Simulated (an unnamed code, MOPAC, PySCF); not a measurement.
Dimer: C2H2 (SMILES C#C) (first 4 atoms) with H4OSi (SMILES O[SiH3]); geometry from B3LYP-D3(BJ)/def2-TZVP.
(charge 0, multiplicity 1):
```xyz
10

C      0.135     0.803     0.537
C      0.225    -0.389     0.456
H      0.058     1.861     0.606
H      0.309    -1.446     0.381
O     -1.087    -0.082     3.467
Si     0.205    -0.029     4.490
H     -0.897    -0.010     2.523
H      1.160    -1.137     4.234
H     -0.343    -0.154     5.856
H      0.953     1.248     4.370
```

Interaction energies are E(AB) − E(A) − E(B) at the monomers' geometry in the complex; basis-set methods are counterpoise corrected. Rows marked so take none.

Frozen-core correlation. CBS: X⁻³ extrapolation of the correlation energy, Hartree–Fock from the larger set. Rows in 3-21G, 6-31G* carry no dispersion term and start afresh at each structure (6-31G* with six Cartesian d functions). The state reached by PM6 isn't checked.

The values were computed with the unnamed code (Gaussian orbitals); MOPAC for PM6 (differences of heats of formation); PySCF for 3-21G rows, 6-31G* rows, the dispersion terms. Values without a source in brackets are computed.

Other levels give for the interaction energy: PBE/def2-TZVPPD -3.00; B3LYP/def2-TZVPPD -2.06; B3LYP-D3(BJ)/def2-TZVPPD -4.00; wB97M-V/def2-TZVPPD -3.68; MP2/CBS(aug-cc-pV(D+d)Z, aug-cc-pV(T+d)Z) + ΔCCSD(T)/aug-cc-pV(D+d)Z -3.53 kcal/mol.

Common cheap choices:

| level | interaction energy (kcal/mol) | less -3.53 (MP2/CBS(aug-cc-pV(D+d)Z, aug-cc-pV(T+d)Z) + ΔCCSD(T)/aug-cc-pV(D+d)Z) |
|---|---|---|
| PM6 | -1.02 | 2.51 |
| HF/3-21G (no counterpoise) | -2.97 | 0.56 |
| HF/6-31G* | -1.40 | 2.13 |
| HF/6-31G* (no counterpoise) | -2.68 | 0.85 |
| BP86/6-31G* (no counterpoise) | -3.60 | -0.07 |
| B3LYP/3-21G (no counterpoise) | -4.37 | -0.84 |
| B3LYP/6-31G* | -2.54 | 0.99 |
| M06-2X/6-31G* (no counterpoise) | -4.97 | -1.44 |

The unnamed code is an electronic-structure program.
